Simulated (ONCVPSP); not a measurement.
Pseudopotential generation for protactinium: ONCV, PBEsol, scalar-relativistic.

```
Element                 : protactinium
Generator               : ONCVPSP 4.0.1
Type                    : optimised norm-conserving Vanderbilt (ONCV)
Functional              : PBEsol
Relativity              : scalar-relativistic
Frozen core             : [Xe] 4f14 5d10
Valence charge          : 13
Reference configuration : 5f3 6s2 6p6 7s2
Partial waves           : 6s+7s: rc 0.75 bohr, ncon 4, nbas 8, qcut 16.1 1/bohr, 2 projectors; 6p: rc 2.65 bohr, ncon 5, nbas 9, qcut 4.8 1/bohr, 2 projectors, debl 3.7 Ha; d scattering state at 0.47 Ha: rc 2.70 bohr, ncon 4, nbas 7, qcut 3.1 1/bohr, 2 projectors, debl 2.7 Ha; 5f: rc 2.15 bohr, ncon 3, nbas 8, qcut 9.1 1/bohr, 3 projectors, debl 2.6 Ha
Local potential         : polynomial inside 0.50 bohr (lpopt 5, dvloc0 1 Ha)
Core correction         : polynomial model core, fcfact 0.35
```

All-electron outer shells of the reference configuration (PBEsol, scalar-relativistic, ld1.x):

```tsv
shell	level (eV)	outermost node (bohr)	outermost maximum (bohr)
6s	-43.53	0.80	1.39
6p	-20.76	0.91	1.67
7s	-3.87	1.81	3.68
5f	-0.25	0.45	1.14
```

Question: Is a potential produced?

Answer: No. ONCVPSP 4.0.1 stopped with "ERROR pspot: first pseudo wave function has node, program will stop": the optimised pseudo-wave of the first projector has a node, so the radial equation cannot be inverted for a potential. The 6s radius of 0.75 bohr lies inside the outermost node of the all-electron wave at 0.80 bohr. It happened in the s channel.

The ONCVPSP run behind this lasted 0.3 s of wall time on one thread (processor not recorded).
